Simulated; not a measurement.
Q: These are the eigenvalues of the occupied orbitals of an atom or ion with whole-number occupations (eV). Calculated with a radial shooting solver on a logarithmic mesh with Libxc functionals: Dirac Kohn-Sham, SOGGA, spin-unpolarised, spherical densities, point nucleus.

1s1/2: -213529.3
2s1/2: -44242.18
2p1/2: -42842.22
2p3/2: -29399.13
3s1/2: -11956.93
3p1/2: -11351.52
3p3/2: -8075.321
3d3/2: -7266.540
3d5/2: -6740.736
4s1/2: -3493.399
4p1/2: -3209.964
4p3/2: -2264.931
4d3/2: -1868.290
4d5/2: -1724.018
4f5/2: -1204.873
4f7/2: -1161.926
5s1/2: -956.4151
5p1/2: -830.7148
5p3/2: -552.6281
5d3/2: -382.6931
5d5/2: -344.9214
6s1/2: -205.8485
6p1/2: -158.9537
5f5/2: -142.0248
5f7/2: -133.5042
6p3/2: -95.2405
6d3/2: -42.4316
6d5/2: -36.6486
7p1/2: -21.3383
7p3/2: -12.4871
6f5/2: -0.4969
6f7/2: -0.4739

Which element is it, and in what charge state? The configuration may be excited. Open shells, if any, are shared by 2j + 1.

A: Z = 116, livermorium, charge 0: Lv in [Rn] 5f14 6d10 7p4 6f2. The list shows which subshells hold electrons but not how many an open one holds; the 1s level, -7847.1 hartree, gives Z - s = 125.3 by -(Z - s)^2/2, which with screening and relativity narrows Z to a few neighbours, and the depths of the outer levels then fix element, charge and occupations together.

Time and hardware: the run behind this took 0.44 s of wall time on one thread of Arm Neoverse N1. The host was shared with other jobs.
